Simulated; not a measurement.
Born–Oppenheimer molecular dynamics of C4H13Al (18 atoms, charge 0, multiplicity 1). It starts at the highest image of a converged band. Of that band: Neighbouring images differ by up to 1.5 eV, so the band resolves the path poorly. A vibrational analysis at the climbing image gives one clearly imaginary mode, 1281i cm⁻¹: a first-order saddle point.

All numbers below come from RKS PBE0-D4/6-31G*.

```
ensemble                      : NVE (velocity Verlet)
time step                     : 0.5 fs
steps asked                   : 200
starting velocities drawn for : 100 K
seed                          : 7911
```

Frames 2.5 fs apart, positions in Å, forces in eV/Å.

Velocities at 5 fs (Å/ps):

```
Al -0.96 0.54 -1.17
C 2.21 0.61 3.19
H 3.04 2.20 0.46
H 12.94 0.84 7.00
C 0.40 -1.05 0.62
H -10.66 -5.75 -19.16
H -6.96 -1.99 0.23
H -2.84 -6.68 -3.56
C -0.64 0.36 -1.00
H -2.10 2.03 13.52
H 1.66 -10.13 1.33
H -15.56 -3.59 3.21
C 1.81 -0.47 -1.64
H -4.87 -6.94 -1.04
H -3.54 5.76 -2.62
H 10.39 6.67 17.85
H -3.32 1.38 -3.21
H 2.45 8.20 3.28
```

```xyz
18
Properties=species:S:1:pos:R:3:forces:R:3 time_fs=5 energy_less_start_eV=0.077 T=63
Al 0.050 -0.397 0.049 0.10 -0.30 0.03
C 0.302 -0.079 2.199 0.03 -0.75 -0.04
H -0.151 -0.647 3.026 -0.05 0.12 0.04
H 1.380 -0.155 2.370 0.12 0.04 -0.09
C -0.179 1.357 2.273 -0.62 0.80 0.10
H -0.001 1.818 3.271 0.13 -0.17 -0.52
H 0.230 2.017 1.490 0.39 -0.12 0.27
H -1.258 1.447 2.095 -0.10 -0.26 0.17
C 1.829 -0.289 -0.765 -0.28 -0.07 0.01
H 1.792 -0.589 -1.827 0.15 0.01 0.28
H 2.242 0.730 -0.714 0.07 -0.22 0.03
H 2.466 -0.988 -0.202 0.16 0.21 -0.28
C -1.653 0.286 -0.586 -0.40 -0.17 -0.69
H -2.485 -0.042 0.047 -0.01 0.15 0.10
H -1.680 1.378 -0.679 -0.04 0.04 0.16
H -1.893 -0.097 -1.603 0.21 0.09 0.41
H -0.260 -2.068 0.633 0.14 0.34 0.04
H -0.062 -1.324 1.448 -0.02 0.27 -0.03
18
Properties=species:S:1:pos:R:3:forces:R:3 time_fs=7.5 energy_less_start_eV=0.122 T=42
Al 0.048 -0.396 0.046 0.13 -0.36 -0.04
C 0.308 -0.080 2.207 0.72 -0.78 -0.05
H -0.145 -0.639 3.031 -0.09 0.02 0.23
H 1.408 -0.152 2.384 -0.56 0.05 -0.21
C -0.180 1.356 2.274 -1.19 -0.09 -1.29
H -0.020 1.806 3.224 0.43 0.50 1.08
H 0.226 2.010 1.496 0.44 0.03 0.02
H -1.266 1.423 2.091 0.09 -0.20 0.15
C 1.826 -0.288 -0.767 -0.66 -0.14 0.86
H 1.790 -0.587 -1.796 0.10 -0.28 -0.79
H 2.251 0.704 -0.710 0.30 0.39 0.06
H 2.434 -0.993 -0.200 0.40 -0.04 -0.07
C -1.650 0.286 -0.590 -0.44 0.73 1.08
H -2.494 -0.053 0.045 0.32 0.27 -0.12
H -1.690 1.389 -0.680 -0.01 -0.34 0.21
H -1.864 -0.084 -1.563 -0.17 -0.52 -1.23
H -0.264 -2.055 0.626 0.13 0.30 -0.06
H -0.055 -1.294 1.457 0.06 0.45 0.18
18
Properties=species:S:1:pos:R:3:forces:R:3 time_fs=10 energy_less_start_eV=-0.013 T=107
Al 0.046 -0.396 0.043 0.06 -0.50 -0.32
C 0.318 -0.084 2.214 0.22 -0.74 0.15
H -0.144 -0.630 3.048 0.03 0.05 0.17
H 1.407 -0.145 2.385 -0.24 -0.01 -0.15
C -0.187 1.355 2.269 -0.72 -0.15 -0.69
H -0.017 1.817 3.229 0.26 0.18 0.57
H 0.246 2.004 1.505 0.24 0.06 -0.09
H -1.270 1.387 2.096 0.00 0.00 0.05
C 1.821 -0.288 -0.765 -0.39 -0.02 0.46
H 1.796 -0.598 -1.804 0.07 -0.09 -0.35
H 2.276 0.698 -0.702 0.17 0.19 -0.01
H 2.425 -1.000 -0.204 0.38 -0.10 -0.02
C -1.649 0.288 -0.590 -0.35 0.44 0.38
H -2.486 -0.050 0.037 0.07 0.09 0.00
H -1.700 1.383 -0.670 0.00 -0.08 0.08
H -1.843 -0.097 -1.583 -0.07 -0.22 -0.52
H -0.260 -2.023 0.615 0.08 0.14 -0.25
H -0.045 -1.236 1.478 0.19 0.76 0.54
18
Properties=species:S:1:pos:R:3:forces:R:3 time_fs=12.5 energy_less_start_eV=-0.150 T=174
Al 0.044 -0.397 0.039 -0.12 -0.87 -0.81
C 0.328 -0.092 2.223 -0.83 -0.57 0.66
H -0.140 -0.617 3.075 0.23 0.15 0.09
H 1.395 -0.140 2.378 0.58 -0.10 -0.02
C -0.197 1.353 2.260 0.29 0.26 0.58
H 0.001 1.837 3.264 -0.13 -0.58 -0.88
H 0.279 2.000 1.508 -0.15 -0.10 0.03
H -1.274 1.351 2.104 -0.17 0.24 -0.07
C 1.813 -0.288 -0.761 0.47 0.10 -0.26
H 1.804 -0.614 -1.831 -0.01 0.28 0.67
H 2.310 0.700 -0.695 -0.17 -0.37 -0.13
H 2.438 -1.010 -0.210 0.06 0.12 -0.17
C -1.649 0.292 -0.589 -0.13 -0.21 -1.12
H -2.475 -0.041 0.030 -0.33 -0.19 0.21
H -1.712 1.374 -0.655 -0.03 0.39 -0.12
H -1.826 -0.121 -1.630 0.14 0.42 1.00
H -0.252 -1.984 0.588 0.00 -0.10 -0.51
H -0.024 -1.132 1.531 0.32 1.12 0.87
18
Properties=species:S:1:pos:R:3:forces:R:3 time_fs=15 energy_less_start_eV=-0.402 T=293
Al 0.042 -0.400 0.034 -0.32 -1.33 -1.30
C 0.335 -0.102 2.235 -0.07 1.32 2.40
H -0.124 -0.595 3.109 0.32 0.17 0.27
H 1.410 -0.140 2.369 0.32 -0.09 -0.02
C -0.206 1.352 2.255 0.60 -0.10 0.42
H 0.013 1.826 3.253 -0.23 -0.57 -0.81
H 0.304 1.992 1.514 -0.42 -0.14 0.01
H -1.287 1.329 2.107 0.00 0.37 -0.13
C 1.808 -0.288 -0.757 0.98 0.17 -0.07
H 1.813 -0.615 -1.823 -0.14 0.27 0.53
H 2.335 0.684 -0.695 -0.21 -0.27 -0.17
H 2.454 -1.015 -0.225 -0.18 0.18 -0.16
C -1.650 0.296 -0.592 -0.21 0.23 -0.65
H -2.480 -0.042 0.032 -0.12 -0.17 0.00
H -1.724 1.384 -0.647 -0.05 0.17 -0.22
H -1.802 -0.124 -1.627 0.04 0.38 0.83
H -0.244 -1.951 0.531 -0.05 -0.30 -0.62
H 0.014 -0.968 1.630 -0.27 -0.29 -0.31
18
Properties=species:S:1:pos:R:3:forces:R:3 time_fs=17.5 energy_less_start_eV=-0.249 T=222
Al 0.039 -0.405 0.025 -0.32 -1.19 -1.49
C 0.342 -0.105 2.260 1.97 4.84 4.94
H -0.088 -0.564 3.158 0.29 0.05 0.36
H 1.443 -0.144 2.358 -0.43 0.00 -0.08
C -0.212 1.350 2.251 0.24 -1.08 -0.73
H 0.013 1.786 3.203 0.03 0.30 0.78
H 0.306 1.976 1.518 -0.34 0.05 -0.27
H -1.300 1.328 2.104 0.24 0.31 -0.12
C 1.808 -0.287 -0.754 0.77 0.24 0.66
H 1.813 -0.602 -1.789 -0.24 -0.07 -0.57
H 2.349 0.655 -0.706 0.04 0.39 -0.09
H 2.461 -1.010 -0.248 -0.09 -0.09 0.11
C -1.653 0.301 -0.598 -0.33 1.23 1.24
H -2.491 -0.053 0.035 0.30 0.02 -0.29
H -1.740 1.403 -0.651 -0.03 -0.31 -0.18
H -1.777 -0.107 -1.582 -0.24 -0.27 -0.82
H -0.239 -1.935 0.440 -0.08 -0.49 -0.33
H 0.027 -0.844 1.694 -1.80 -3.93 -3.09
18
Properties=species:S:1:pos:R:3:forces:R:3 time_fs=20 energy_less_start_eV=-0.686 T=430
Al 0.035 -0.414 0.013 -0.19 -0.61 -1.69
C 0.357 -0.087 2.306 -0.43 0.12 0.53
H -0.035 -0.530 3.228 0.17 -0.13 0.12
H 1.455 -0.148 2.343 -0.26 0.12 -0.09
C -0.217 1.344 2.243 0.39 -0.96 -0.50
H 0.014 1.762 3.192 0.03 0.75 1.03
H 0.288 1.963 1.507 -0.11 0.17 -0.38
H -1.300 1.345 2.093 0.11 0.08 -0.07
C 1.811 -0.284 -0.748 0.56 0.34 0.46
H 1.799 -0.591 -1.784 -0.26 -0.14 -0.65
H 2.364 0.647 -0.721 0.07 0.54 0.00
H 2.463 -1.010 -0.265 0.08 -0.30 0.28
C -1.656 0.312 -0.598 -0.12 1.04 1.18
H -2.488 -0.064 0.022 0.15 0.03 -0.17
H -1.757 1.406 -0.665 -0.03 -0.17 -0.11
H -1.765 -0.104 -1.578 -0.26 -0.32 -0.95
H -0.238 -1.948 0.328 -0.13 -0.64 -0.12
H -0.042 -0.898 1.624 0.21 0.07 1.12
18
Properties=species:S:1:pos:R:3:forces:R:3 time_fs=22.5 energy_less_start_eV=-0.591 T=386
Al 0.031 -0.424 -0.002 -0.17 -0.63 -1.47
C 0.370 -0.068 2.357 -1.77 -1.85 -1.25
H 0.028 -0.503 3.304 0.08 -0.11 -0.13
H 1.453 -0.145 2.322 0.22 0.18 -0.10
C -0.219 1.333 2.234 0.98 0.42 1.17
H 0.014 1.778 3.232 -0.34 0.25 -0.72
H 0.263 1.958 1.476 -0.01 -0.05 -0.05
H -1.294 1.366 2.078 -0.16 -0.19 0.02
C 1.817 -0.280 -0.740 0.82 0.40 -0.52
H 1.770 -0.587 -1.811 -0.14 0.12 0.45
H 2.381 0.667 -0.737 -0.23 -0.06 0.06
H 2.469 -1.025 -0.268 -0.03 -0.05 0.08
C -1.661 0.328 -0.594 0.23 -0.14 -0.80
H -2.477 -0.073 0.000 -0.31 -0.09 0.17
H -1.776 1.401 -0.687 -0.09 0.36 -0.05
H -1.768 -0.116 -1.622 -0.03 0.34 0.67
H -0.244 -1.998 0.208 -0.09 -0.31 0.01
H -0.107 -0.969 1.599 1.04 1.42 2.46
18
Properties=species:S:1:pos:R:3:forces:R:3 time_fs=25 energy_less_start_eV=-0.752 T=464
Al 0.027 -0.435 -0.021 -0.26 -1.26 -1.06
C 0.376 -0.057 2.401 -1.32 -2.26 -1.29
H 0.096 -0.482 3.375 0.07 0.09 -0.08
H 1.460 -0.132 2.296 0.01 0.20 -0.01
C -0.217 1.324 2.230 0.59 1.28 1.44
H -0.004 1.810 3.236 -0.33 0.02 -1.26
H 0.238 1.950 1.441 0.08 -0.32 0.26
H -1.296 1.376 2.065 -0.03 -0.38 0.12
C 1.827 -0.274 -0.734 0.77 0.33 -0.64
H 1.733 -0.577 -1.815 0.02 0.15 0.77
H 2.386 0.685 -0.749 -0.28 -0.36 0.12
H 2.473 -1.043 -0.265 -0.18 0.28 -0.15
C -1.664 0.343 -0.592 0.09 -0.34 -1.18
H -2.481 -0.087 -0.014 -0.23 0.05 0.15
H -1.800 1.415 -0.711 -0.07 0.24 0.09
H -1.772 -0.110 -1.633 0.07 0.45 0.99
H -0.256 -2.064 0.089 0.02 0.29 0.12
H -0.114 -0.958 1.713 0.97 1.53 1.61
18
Properties=species:S:1:pos:R:3:forces:R:3 time_fs=27.5 energy_less_start_eV=-0.974 T=569
Al 0.022 -0.449 -0.042 -0.24 -1.51 -0.87
C 0.375 -0.056 2.440 0.90 0.20 0.55
H 0.169 -0.455 3.442 0.15 0.38 0.17
H 1.467 -0.107 2.269 -0.40 0.13 0.19
C -0.213 1.321 2.233 -0.45 0.81 0.39
H -0.040 1.847 3.173 0.06 0.46 -0.06
H 0.217 1.924 1.420 0.25 -0.29 0.13
H -1.299 1.364 2.058 0.19 -0.43 0.13
C 1.841 -0.266 -0.731 0.04 0.20 0.16
H 1.697 -0.559 -1.780 0.06 -0.11 -0.09
H 2.376 0.685 -0.754 0.07 0.07 0.14
H 2.467 -1.047 -0.271 0.00 0.21 -0.11
C -1.667 0.357 -0.596 -0.32 0.35 0.18
H -2.498 -0.096 -0.020 0.22 0.35 -0.08
H -1.828 1.441 -0.729 0.06 -0.30 0.28
H -1.774 -0.081 -1.593 -0.02 -0.12 -0.30
H -0.266 -2.114 -0.022 0.10 0.70 0.29
H -0.070 -0.869 1.914 -0.68 -1.10 -1.10
18
Properties=species:S:1:pos:R:3:forces:R:3 time_fs=30 energy_less_start_eV=-0.786 T=481
Al 0.016 -0.467 -0.065 -0.15 -1.22 -0.79
C 0.379 -0.054 2.482 2.03 2.39 1.86
H 0.251 -0.405 3.517 0.18 0.53 0.12
H 1.454 -0.075 2.253 -0.14 -0.09 0.17
C -0.210 1.321 2.238 -0.93 -0.11 -0.39
H -0.072 1.912 3.107 0.35 0.83 1.03
H 0.211 1.882 1.406 0.35 -0.12 -0.23
H -1.292 1.328 2.058 0.04 -0.30 0.05
C 1.855 -0.258 -0.728 -0.74 0.23 0.67
H 1.664 -0.548 -1.750 0.09 -0.25 -0.78
H 2.370 0.689 -0.751 0.32 0.44 0.11
H 2.463 -1.039 -0.281 0.34 -0.12 0.09
C -1.671 0.372 -0.600 -0.23 0.55 1.03
H -2.503 -0.087 -0.029 0.23 0.34 -0.03
H -1.852 1.452 -0.731 0.16 -0.25 0.31
H -1.776 -0.058 -1.570 -0.11 -0.51 -1.24
H -0.271 -2.123 -0.116 0.09 0.67 0.38
H -0.069 -0.850 2.052 -1.87 -3.00 -2.35
18
Properties=species:S:1:pos:R:3:forces:R:3 time_fs=32.5 energy_less_start_eV=-1.026 T=595
Al 0.011 -0.487 -0.090 -0.05 -0.61 -0.68
C 0.390 -0.043 2.531 -0.77 -1.28 -0.01
H 0.342 -0.326 3.598 -0.02 0.28 -0.25
H 1.434 -0.048 2.246 0.44 -0.33 -0.07
C -0.212 1.322 2.241 -0.47 0.55 0.52
H -0.087 2.018 3.089 0.17 -0.29 -0.10
H 0.225 1.832 1.380 0.13 -0.14 -0.16
H -1.284 1.274 2.062 -0.22 -0.05 -0.02
C 1.866 -0.248 -0.721 -0.87 0.28 0.06
H 1.637 -0.549 -1.758 0.36 0.04 -0.07
H 2.381 0.714 -0.741 0.07 -0.03 0.05
H 2.476 -1.037 -0.288 0.31 -0.06 0.05
C -1.677 0.390 -0.599 0.21 -0.47 -0.43
H -2.497 -0.058 -0.039 -0.21 -0.01 0.25
H -1.867 1.451 -0.717 0.17 0.35 0.15
H -1.785 -0.060 -1.608 -0.01 0.14 0.11
H -0.270 -2.095 -0.189 0.01 0.22 0.36
H -0.157 -0.971 2.072 0.76 1.42 0.25
```

Of the whole run (100 fs, mean temperature of the second half 580 K): The conserved energy stayed within 0.26 meV per atom of its start (net change 0.025 meV per atom), so the integration is sound. The kinetic energy rose, since the run started high on the potential surface and went downhill. It ends in pieces (C2H6 + C2H7Al), so much of that is their flight and rotation, not heat. A run of 0.1 ps of so small a system gives no equilibrium averages. The orbitals stay closed-shell, which can raise the energy where a bond breaks towards radicals; this wasn't checked here.

Run time: 9.3 min on 2 threads of Arm Neoverse V2, with other jobs on the host, peak memory 0.26 GiB.
